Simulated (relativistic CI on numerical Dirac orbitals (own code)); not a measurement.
Energy levels of Cm⁶⁷⁺

These numbers are calculated, not measured: Dirac-Coulomb-Breit CI, separate exchange-only KLI orbitals for each configuration, a model potential for QED, unscaled Slater integrals (own radial code, finite nucleus).

Configurations in the expansion (outside the closed core [Ar]): 3d¹⁰4s, 3d¹⁰4p, 3d¹⁰4d, 3d¹⁰4f, 3d¹⁰5s, 3d¹⁰5p, 3d¹⁰5d, 3d¹⁰5f, 3d¹⁰5g, 3d⁹4p², 3d⁹4s², 3d⁸4s4p², 3d¹⁰6s, 3d⁹4p4d, 3d¹⁰6p, 3d¹⁰6d. Levels of other configurations are missing.

The lowest level is 3d¹⁰4s ²S1/2, with 100 % of that term; Hund's rules for 3d¹⁰4s give ²S with J = 1/2, in agreement.

| No. | Configuration | Term | J | E (eV) | % | Next component (%) | Landé g | jj configuration (%) |
| --- | --- | --- | --- | --- | --- | --- | --- | --- |
| 1 | 3d¹⁰4s | ²S | 1/2 | 0.00 | 100 |  | 1.987 | 4s (100) |
| 2 | 3d¹⁰4p | ²P° | 1/2 | 158.60 | 100 |  | 0.651 | 4p1/2 (100) |
| 3 | 3d¹⁰4p | ²P° | 3/2 | 565.98 | 100 |  | 1.323 | 4p3/2 (100) |
| 4 | 3d¹⁰4d | ²D | 3/2 | 792.29 | 100 |  | 0.789 | 4d3/2 (100) |
| 5 | 3d¹⁰4d | ²D | 5/2 | 874.34 | 100 |  | 1.191 | 4d5/2 (100) |
| 6 | 3d¹⁰4f | ²F° | 5/2 | 1109.87 | 100 |  | 0.848 | 4f5/2 (100) |
| 7 | 3d¹⁰4f | ²F° | 7/2 | 1134.84 | 100 |  | 1.134 | 4f7/2 (100) |
| 8 | 3d¹⁰5s | ²S | 1/2 | 2067.10 | 100 |  | 1.993 | 5s (100) |
| 9 | 3d¹⁰5p | ²P° | 1/2 | 2144.83 | 100 |  | 0.657 | 5p1/2 (100) |
| 10 | 3d¹⁰5p | ²P° | 3/2 | 2339.13 | 100 |  | 1.328 | 5p3/2 (100) |
| 11 | 3d¹⁰5d | ²D | 3/2 | 2448.64 | 100 |  | 0.793 | 5d3/2 (100) |
| 12 | 3d¹⁰5d | ²D | 5/2 | 2489.00 | 100 |  | 1.194 | 5d5/2 (100) |
| 13 | 3d¹⁰5f | ²F° | 5/2 | 2594.71 | 100 |  | 0.851 | 5f5/2 (100) |
| 14 | 3d¹⁰5f | ²F° | 7/2 | 2608.61 | 100 |  | 1.138 | 5f7/2 (100) |
| 15 | 3d¹⁰5g | ²G | 7/2 | 2666.80 | 100 |  | 0.883 | 5g7/2 (100) |
| 16 | 3d¹⁰5g | ²G | 9/2 | 2673.03 | 100 |  | 1.106 | 5g9/2 (100) |
| 17 | 3d⁹4s² | ²D | 5/2 | 2934.32 | 100 |  | 1.180 | 3d5/2^5 (100) |
| 18 | 3d¹⁰6s | ²S | 1/2 | 3106.98 | 100 |  | 1.996 | 6s (100) |
| 19 | 3d¹⁰6p | ²P° | 1/2 | 3150.34 | 100 |  | 0.660 | 6p1/2 (100) |
| 20 | 3d⁹4s² | ²D | 3/2 | 3164.46 | 100 |  | 0.778 | 3d3/2^3 3d5/2^6 (100) |
| 21 | 3d⁹4p² | ²D | 5/2 | 3251.71 | 37 | 18 ⁴D | 1.181 | 3d5/2^5 4p1/2^2 (100) |
| 22 | 3d¹⁰6p | ²P° | 3/2 | 3258.10 | 100 |  | 1.330 | 6p3/2 (100) |
| 23 | 3d¹⁰6d | ²D | 3/2 | 3319.23 | 100 |  | 0.795 | 6d3/2 (100) |
| 24 | 3d¹⁰6d | ²D | 5/2 | 3342.10 | 100 |  | 1.196 | 6d5/2 (100) |
| 25 | 3d⁹4p² | ²D | 3/2 | 3483.68 | 42 | 32 ⁴F | 0.777 | 3d3/2^3 3d5/2^6 4p1/2^2 (100) |
| 26 | 3d⁹4p² | ⁴D | 7/2 | 3649.71 | 46 | 41 ⁴F | 1.295 | 3d5/2^5 4p1/2 4p3/2 (100) |
| 27 | 3d⁹4p² | ²D | 3/2 | 3653.88 | 32 | 26 ⁴D | 1.140 | 3d5/2^5 4p1/2 4p3/2 (100) |
| 28 | 3d⁹4p² | ²F | 5/2 | 3655.08 | 45 | 28 ⁴P | 1.148 | 3d5/2^5 4p1/2 4p3/2 (100) |
| 29 | 3d⁹4p² | ²G | 9/2 | 3656.64 | 66 | 34 ⁴F | 1.171 | 3d5/2^5 4p1/2 4p3/2 (100) |
| 30 | 3d⁹4p² | ²P | 3/2 | 3660.17 | 51 | 41 ²D | 1.100 | 3d5/2^5 4p1/2 4p3/2 (100) |
| 31 | 3d⁹4p² | ²D | 5/2 | 3660.92 | 61 | 24 ⁴P | 1.241 | 3d5/2^5 4p1/2 4p3/2 (100) |
| 32 | 3d⁹4p² | ²P | 1/2 | 3661.00 | 51 | 41 ²S | 1.235 | 3d5/2^5 4p1/2 4p3/2 (100) |
| 33 | 3d⁹4p² | ²F | 7/2 | 3663.10 | 72 | 13 ⁴F | 1.149 | 3d5/2^5 4p1/2 4p3/2 (100) |
| 34 | 3d⁹4p4d | ⁴P° | 1/2 | 3857.66 | 58 | 20 ⁴D° | 1.821 | 3d5/2^5 4p1/2 4d3/2 (100) |
| 35 | 3d⁹4p4d | ⁴D° | 3/2 | 3861.58 | 36 | 20 ⁴P° | 1.148 | 3d5/2^5 4p1/2 4d3/2 (100) |
| 36 | 3d⁹4p4d | ²H° | 9/2 | 3862.96 | 40 | 27 ⁴H° | 0.987 | 3d5/2^5 4p1/2 4d3/2 (100) |
| 37 | 3d⁹4p4d | ⁴F° | 5/2 | 3866.39 | 32 | 19 ²D° | 1.043 | 3d5/2^5 4p1/2 4d3/2 (100) |
| 38 | 3d⁹4p4d | ⁴G° | 7/2 | 3867.31 | 28 | 25 ²G° | 1.010 | 3d5/2^5 4p1/2 4d3/2 (100) |
| 39 | 3d⁹4p² | ⁴D | 1/2 | 3877.40 | 80 | 16 ²P | 0.166 | 3d3/2^3 3d5/2^6 4p1/2 4p3/2 (100) |
| 40 | 3d⁹4p² | ⁴F | 3/2 | 3883.19 | 43 | 25 ⁴D | 0.858 | 3d3/2^3 3d5/2^6 4p1/2 4p3/2 (100) |
| 41 | 3d⁹4p² | ⁴F | 5/2 | 3884.13 | 55 | 22 ²D | 1.038 | 3d3/2^3 3d5/2^6 4p1/2 4p3/2 (100) |
| 42 | 3d⁹4p² | ²G | 7/2 | 3887.39 | 60 | 24 ²F | 0.996 | 3d3/2^3 3d5/2^6 4p1/2 4p3/2 (100) |
| 43 | 3d⁹4p4d | ²P° | 3/2 | 3888.10 | 32 | 24 ⁴P° | 1.354 | 3d5/2^5 4p1/2 4d3/2 (100) |
| 44 | 3d⁹4p4d | ²F° | 7/2 | 3889.48 | 36 | 24 ²G° | 1.072 | 3d5/2^5 4p1/2 4d3/2 (100) |
| 45 | 3d⁹4p² | ²P | 1/2 | 3890.55 | 43 | 34 ⁴P | 1.645 | 3d3/2^3 3d5/2^6 4p1/2 4p3/2 (100) |

Energies count from the lowest computed level; ° marks odd parity. Filled j subshells are mostly left out of the jj labels.

The mean weight of the leading LS term, summed over parents, in these 45 levels is 74 %, and that of the leading jj configuration (from the same eigenvectors) 100 %, so jj coupling describes them better and the LS labels are nominal.

At this charge energies of transitions that change n are usually good to better than 1 %, and those within a shell (Δn = 0) to a few per cent.

LS names give the leading component of a level, which can be under half, so a name can repeat, a term be missing and a line seem to break the LS rules.

The run behind this needed 0.58 s (wall time) on one thread (processor not recorded).
